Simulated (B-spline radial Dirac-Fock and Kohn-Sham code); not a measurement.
The computed values come from a radial atomic solver: Dirac-Fock energy differences between relaxed states, corrected for Breit and QED terms. The model has no electron correlation.

Q: An atom or ion in its tabulated ground configuration has these computed binding energies (the last is its least bound level). Which is it?

```
level  binding energy (eV)
   1s              65380.5
   2s              12901.3
2p3/2              11273.3
3p3/2               3938.2
3d3/2               3573.5
3d5/2               3519.3
   4s               2125.5
```

A: Lu⁴²⁺: Z = 71 with 29 electrons, [Ar] 3d10 4s1. The hydrogen-like estimate √(E/Ry) = 69.3 for the K level lies 1.7 below Z (screening lowers it, relativity raises it); the outermost level, at 2125.5 eV, fixes the charge.

Q: Identify the element and charge state from the binding energies below (tabulated ground configuration; the least bound level is included).

```csv
level,binding energy (eV)
2p3/2,4343.7
3s,1152.1
3d3/2,741.8
3d5/2,732.4
4s,347.6
4p3/2,288.2
4d,211.8
```

A: Sb¹⁰⁺: Z = 51 with 41 electrons, [Kr] 4d5.

Q: Identify the element and charge state from the binding energies below (tabulated ground configuration; the least bound level is included).

```csv
level,binding energy (eV)
1s,47113.2
2s,11157.8
2p,10627.7
```

A: Pr⁵³⁺: Z = 59 with 6 electrons, [He] 2s2 2p2. The hydrogen-like estimate √(E/Ry) = 58.8 for the K level lies 0.2 below Z (screening lowers it, relativity raises it); the outermost level, at 10627.7 eV, fixes the charge.

Q: Identify the element and charge state from the binding energies below (tabulated ground configuration; the least bound level is included).

| level | binding energy (eV) |
| --- | --- |
| 1s | 161350.1 |
| 2s | 40086.1 |
| 2p | 34966.9 |

A: No⁹⁴⁺: Z = 102 with 8 electrons, [He] 2s2 2p4. The hydrogen-like estimate √(E/Ry) = 108.9 for the K level lies 6.9 above Z (screening lowers it, relativity raises it); the outermost level, at 34966.9 eV, fixes the charge.

Q: An atom or ion in its tabulated ground configuration has these computed binding energies (the last is its least bound level). Which is it?

```csv
level,binding energy (eV)
K,3685.8
L1,454.0
L3,368.0
M1,98.35
"M2,3",79.01
```

A: K⁴⁺: Z = 19 with 15 electrons, [Ne] 3s2 3p3. The hydrogen-like estimate √(E/Ry) = 16.5 for the K level lies 2.5 below Z; the outermost level, at 79.01 eV, fixes the charge.
